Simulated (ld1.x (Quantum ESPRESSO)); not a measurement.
## Scattering properties, ultrasoft potential for boron (B)

B (Z = 5), ultrasoft, made with ld1.x (Quantum ESPRESSO) 7.5 (PBEsol, non-relativistic). Core [He], reference 2s2 2p1. Waves: 2s (bound): rcut 1.25, rcutus 1.45 bohr; 2s channel at -0.35 Ry: rcut 1.25, rcutus 1.45 bohr; 2p (bound): rcut 3.90, rcutus 4.60 bohr; 2p channel at 1 Ry: rcut 3.90, rcutus 4.60 bohr; 3d channel at 0.4 Ry: rcut 3.05, rcutus 4.00 bohr; 3d channel at 1.3 Ry: rcut 3.05, rcutus 4.00 bohr. Local part: all-electron potential smoothed inside 1.20 bohr (lloc = -1). Core correction: a·sin(br)/r model core inside 1.30 bohr. Augmentation charge: PSQ, inside the norm-conserving radii.

The phase is arctan(r·u′/u) with u = r·R(r), unwrapped; energies in Ry, scanned from -3 to 5 Ry. A pole is an energy at which the radial function vanishes at the test radius. The pseudo phase is shifted by a multiple of π to meet the all-electron one at the reference energy, and phase errors are pseudo minus all-electron; the curves can meet again beyond the range given. Levels narrower than the energy grid can be missing from the lists of poles.

Task: For each channel, where are the poles, and over which energies does the pseudopotential scatter like the atom?

Result:

```csv
channel,radius (bohr),reference energy (Ry),"poles, all-electron","poles, pseudo",unbroken range about the reference energy with phases within 0.05 rad,phase error 1 Ry above the reference energy (rad)
s,5.00,-0.69,"-0.67, 0.84, 3.07","-0.67, 0.84, 3.06",below 4.5,-0.000
p,5.00,-0.26,"-0.22, 1.02, 3.06","-0.22, 1.02, 3.10",below 4.0,-0.000
d,5.00,0.40,"0.81, 2.47, 4.99","0.81, 2.47",the whole range,-0.000
```

Phases in the p channel:

| E (Ry) | all-electron | pseudo |
| --- | --- | --- |
| -3.00 | 1.454 | 1.454 |
| -2.52 | 1.444 | 1.444 |
| -2.04 | 1.429 | 1.429 |
| -1.56 | 1.408 | 1.407 |
| -1.08 | 1.372 | 1.372 |
| -0.60 | 1.286 | 1.285 |
| -0.12 | -1.792 | -1.793 |
| 0.36 | -3.259 | -3.269 |
| 0.84 | -4.630 | -4.630 |
| 1.32 | -4.818 | -4.819 |
| 1.80 | -5.321 | -5.326 |
| 2.28 | -7.628 | -7.624 |
| 2.76 | -7.805 | -7.801 |
| 3.24 | -7.879 | -7.872 |
| 3.72 | -7.960 | -7.939 |
| 4.20 | -8.256 | -8.089 |
| 4.68 | -10.702 | -10.193 |

The calculation behind this took 1 s of wall time on one thread (processor not recorded).
